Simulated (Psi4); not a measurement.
C2H10AsGa (SMILES [AsH3].[CH3][GaH][CH3]), singlet, at the geometry of the source list, atoms displaced at random by about 0.03 Å a coordinate; HF/STO-3G, gradient (Psi4).

Input for Psi4:
```
memory 2 GB

molecule {
0 1
  Ga   -0.55125013   -0.27260455    0.94326018
  H    -1.49471815   -1.51416073    0.67974036
  C     1.19681880   -0.48659125    1.74199785
  H     1.18741068   -1.33518017    2.45661064
  H     1.52271296    0.37853451    2.27799020
  H     1.92969612   -0.79433407    0.99412726
  C    -1.33617977    1.59539794    0.45220947
  H    -1.98945269    1.94657580    1.20823448
  H    -1.93985827    1.58811404   -0.50988577
  H    -0.54848922    2.38281157    0.34509366
  As    0.28019336   -0.76744803   -1.98799722
  H     1.51004450   -1.70674417   -2.42502182
  H     0.78841570    0.25616110   -2.98272308
  H    -0.49082857   -1.44462854   -3.03682751
symmetry c1
no_reorient
no_com
}

set basis sto-3g

gradient('scf')
print_variables()
```

**Question.** What does Psi4 print? Leave out banner, timings and long lists.

**Answer.** 
```
gradient() will perform analytic gradient computation.

   => Loading Basis Set <=

    Name: STO-3G
    Role: ORBITAL
    Keyword: BASIS

         ---------------------------------------------------------
                                   SCF
               by Justin Turney, Rob Parrish, Andy Simmonett
                          and Daniel G. A. Smith
                              RHF Reference
         ---------------------------------------------------------

  ==> Geometry <==

    Molecular point group: c1
    Full point group: C1

    Geometry (in Angstrom), charge = 0, multiplicity = 1:

       Center              X                  Y                   Z               Mass
    ------------   -----------------  -----------------  -----------------  -----------------
         GA          -0.551250130000    -0.272604550000     0.943260180000    68.925573500000
         H           -1.494718150000    -1.514160730000     0.679740360000     1.007825032230
         C            1.196818800000    -0.486591250000     1.741997850000    12.000000000000
         H            1.187410680000    -1.335180170000     2.456610640000     1.007825032230
         H            1.522712960000     0.378534510000     2.277990200000     1.007825032230
         H            1.929696120000    -0.794334070000     0.994127260000     1.007825032230
         C           -1.336179770000     1.595397940000     0.452209470000    12.000000000000
         H           -1.989452690000     1.946575800000     1.208234480000     1.007825032230
         H           -1.939858270000     1.588114040000    -0.509885770000     1.007825032230
         H           -0.548489220000     2.382811570000     0.345093660000     1.007825032230
         AS           0.280193360000    -0.767448030000    -1.987997220000    74.921594570000
         H            1.510044500000    -1.706744170000    -2.425021820000     1.007825032230
         H            0.788415700000     0.256161100000    -2.982723080000     1.007825032230
         H           -0.490828570000    -1.444628540000    -3.036827510000     1.007825032230

  Running in c1 symmetry.

  Rotational constants: A =      0.11222  B =      0.03237  C =      0.02898 [cm^-1]
  Rotational constants: A =   3364.30692  B =    970.52547  C =    868.94565 [MHz]
  Nuclear repulsion =  493.984366705312084

  Charge       = 0
  Multiplicity = 1
  Electrons    = 86
  Nalpha       = 43
  Nbeta        = 43

  ==> Algorithm <==

  SCF Algorithm Type is DF.
  DIIS enabled.
  MOM disabled.
  Fractional occupation disabled.
  Guess Type is SAD.
  Energy threshold   = 1.00e-08
  Density threshold  = 1.00e-08
  Integral threshold = 1.00e-12

  ==> Primary Basis <==

  Basis Set: STO-3G
    Blend: STO-3G
    Number of shells: 32
    Number of basis functions: 56
    Number of Cartesian functions: 58
    Spherical Harmonics?: true
    Max angular momentum: 2

   => Loading Basis Set <=

    Name: (STO-3G AUX)
    Role: JKFIT
    Keyword: DF_BASIS_SCF

  ==> Integral Setup <==

  SCF_SUBTYPE=INCORE selected. In-core MEM_DF algorithm will be used.
  Using in-core AOs.

  ==> MemDFJK: Density-Fitted J/K Matrices <==

    J tasked:                   Yes
    K tasked:                   Yes
    wK tasked:                   No
    Algorithm:                 Core
    Schwarz Cutoff:           1E-12
    Mask sparsity (%):      10.3954
    Fitting Condition:        1E-10

   => Auxiliary Basis Set <=

  Basis Set: (STO-3G AUX)
    Blend: DEF2-UNIVERSAL-JKFIT
    Number of shells: 230
    Number of basis functions: 862
    Number of Cartesian functions: 1120
    Spherical Harmonics?: true
    Max angular momentum: 5

  Minimum eigenvalue in the overlap matrix is 2.2832711256E-01.
  Reciprocal condition number of the overlap matrix is 9.5913997014E-02.
    Using symmetric orthogonalization.

  ==> Pre-Iterations <==

  SCF Guess: Superposition of Atomic Densities via on-the-fly atomic UHF (no occupation information).

   -------------------------
    Irrep   Nso     Nmo
   -------------------------
     A         56      56
   -------------------------
    Total      56      56
   -------------------------

  ==> Iterations <==

                           Total Energy        Delta E     RMS |[F,P]|

   @DF-RHF iter SAD: -4182.73905503641708   -4.18274e+03   0.00000e+00
   @DF-RHF iter   1: -4189.97574361483839   -7.23669e+00   1.63856e-02 ADIIS/DIIS
   @DF-RHF iter   2: -4190.57468526482080   -5.98942e-01   9.09766e-03 ADIIS/DIIS
   @DF-RHF iter   3: -4190.75602361388974   -1.81338e-01   1.92698e-03 ADIIS/DIIS
   @DF-RHF iter   4: -4190.76699554936567   -1.09719e-02   3.14778e-04 ADIIS/DIIS
   @DF-RHF iter   5: -4190.76760450908569   -6.08960e-04   9.38587e-05 DIIS
   @DF-RHF iter   6: -4190.76765965309551   -5.51440e-05   3.95610e-05 DIIS
   @DF-RHF iter   7: -4190.76768621459723   -2.65615e-05   2.54591e-05 DIIS
   @DF-RHF iter   8: -4190.76770139218843   -1.51776e-05   1.68016e-05 DIIS
   @DF-RHF iter   9: -4190.76771009841195   -8.70622e-06   8.47733e-06 DIIS
   @DF-RHF iter  10: -4190.76771216369434   -2.06528e-06   2.60779e-06 DIIS
   @DF-RHF iter  11: -4190.76771229524820   -1.31554e-07   1.64989e-06 DIIS
   @DF-RHF iter  12: -4190.76771234645548   -5.12073e-08   1.26440e-06 DIIS
   @DF-RHF iter  13: -4190.76771240042763   -5.39721e-08   7.95732e-07 DIIS
   @DF-RHF iter  14: -4190.76771242791165   -2.74840e-08   2.98392e-07 DIIS
   @DF-RHF iter  15: -4190.76771243079202   -2.88037e-09   5.29049e-08 DIIS
   @DF-RHF iter  16: -4190.76771243083385   -4.18368e-11   2.39265e-08 DIIS
   @DF-RHF iter  17: -4190.76771243083931   -5.45697e-12   1.68136e-08 DIIS
   @DF-RHF iter  18: -4190.76771243085204   -1.27329e-11   9.79901e-09 DIIS
  Energy and wave function converged.

  ==> Post-Iterations <==

    Orbital Energies [Eh]
    ---------------------

    Doubly Occupied:

[...]
      43A     -0.223189

    Virtual:

[...]
      56A      0.814416

    Final Occupation by Irrep:
              A
    DOCC [    43 ]
    NA   [    43 ]
    NB   [    43 ]

  @DF-RHF Final Energy: -4190.76771243085204

   => Energetics <=

    Nuclear Repulsion Energy =            493.9843667053120839
    One-Electron Energy =               -6862.2984387923897884
    Two-Electron Energy =                2177.5463596562258317
    Total Energy =                      -4190.7677124308520433

Computation Completed

Properties will be evaluated at   0.000000,   0.000000,   0.000000 [a0]

Properties computed using the SCF density matrix

 Multipole Moments:

 ------------------------------------------------------------------------------------
     Multipole            Electronic (a.u.)      Nuclear  (a.u.)        Total (a.u.)
 ------------------------------------------------------------------------------------

 L = 1.  Multiply by 2.5417464519 to convert [e a0] to [Debye]
 Dipole X            :         15.8694629          -15.5025684            0.3668945
 Dipole Y            :         51.4619588          -51.7152591           -0.2533003
 Dipole Z            :         44.6295906          -45.7129669           -1.0833764
 Magnitude           :                                                    1.1715276

 ------------------------------------------------------------------------------------

         ------------------------------------------------------------
                                   SCF GRAD
                          Rob Parrish, Justin Turney,
                       Andy Simmonett, and Alex Sokolov
         ------------------------------------------------------------

  ==> Geometry <==

    Molecular point group: c1
    Full point group: C1

    Geometry (in Angstrom), charge = 0, multiplicity = 1:

       Center              X                  Y                   Z               Mass
    ------------   -----------------  -----------------  -----------------  -----------------
         GA          -0.551250130000    -0.272604550000     0.943260180000    68.925573500000
         H           -1.494718150000    -1.514160730000     0.679740360000     1.007825032230
         C            1.196818800000    -0.486591250000     1.741997850000    12.000000000000
         H            1.187410680000    -1.335180170000     2.456610640000     1.007825032230
         H            1.522712960000     0.378534510000     2.277990200000     1.007825032230
         H            1.929696120000    -0.794334070000     0.994127260000     1.007825032230
         C           -1.336179770000     1.595397940000     0.452209470000    12.000000000000
         H           -1.989452690000     1.946575800000     1.208234480000     1.007825032230
         H           -1.939858270000     1.588114040000    -0.509885770000     1.007825032230
         H           -0.548489220000     2.382811570000     0.345093660000     1.007825032230
         AS           0.280193360000    -0.767448030000    -1.987997220000    74.921594570000
         H            1.510044500000    -1.706744170000    -2.425021820000     1.007825032230
         H            0.788415700000     0.256161100000    -2.982723080000     1.007825032230
         H           -0.490828570000    -1.444628540000    -3.036827510000     1.007825032230

  Nuclear repulsion =  493.984366705312084

  ==> Basis Set <==

  Basis Set: STO-3G
    Blend: STO-3G
    Number of shells: 32
    Number of basis functions: 56
    Number of Cartesian functions: 58
    Spherical Harmonics?: true
    Max angular momentum: 2

  ==> DFJKGrad: Density-Fitted SCF Gradients <==

    Gradient:                    1
    J tasked:                  Yes
    K tasked:                  Yes
    wK tasked:                  No
    Integrals threads:           1
    Schwarz Cutoff:          1E-12
    Fitting Condition:       1E-10

   => Auxiliary Basis Set <=

  Basis Set: (STO-3G AUX)
    Blend: DEF2-UNIVERSAL-JKFIT
    Number of shells: 230
    Number of basis functions: 862
    Number of Cartesian functions: 1120
    Spherical Harmonics?: true
    Max angular momentum: 5

  -Total Gradient:
     Atom            X                  Y                   Z
    ------   -----------------  -----------------  -----------------
       1        0.016155771084     0.008763818242     0.026373832475
       2       -0.032012754643    -0.047393174381    -0.013397635644
       3        0.042403536069     0.035986528730     0.011223267164
       4        0.001428422125    -0.019727851301     0.010602745741
       5       -0.010441772639    -0.008892918646    -0.001352360848
       6        0.001001071069    -0.012440280592    -0.005467262500
       7       -0.030227159748     0.027634579191     0.038505821248
       8        0.015882742931    -0.005182349227    -0.018922159965
       9       -0.023712348631     0.002147028431    -0.034096377131
      10        0.018323480467     0.022464190392    -0.000343587946
      11       -0.066428208651     0.026983257573     0.055192962198
      12        0.042293714511    -0.033443483494    -0.031554529205
      13        0.014255949881     0.008895083729    -0.024978137530
      14        0.011077556171    -0.005794428655    -0.011786577909

  Variable Map:
  ----------------------------------------------------------------------------
[...]
  Array Variable Map:
  ----------------------------------------------------------------------------
[...]
[...]
```
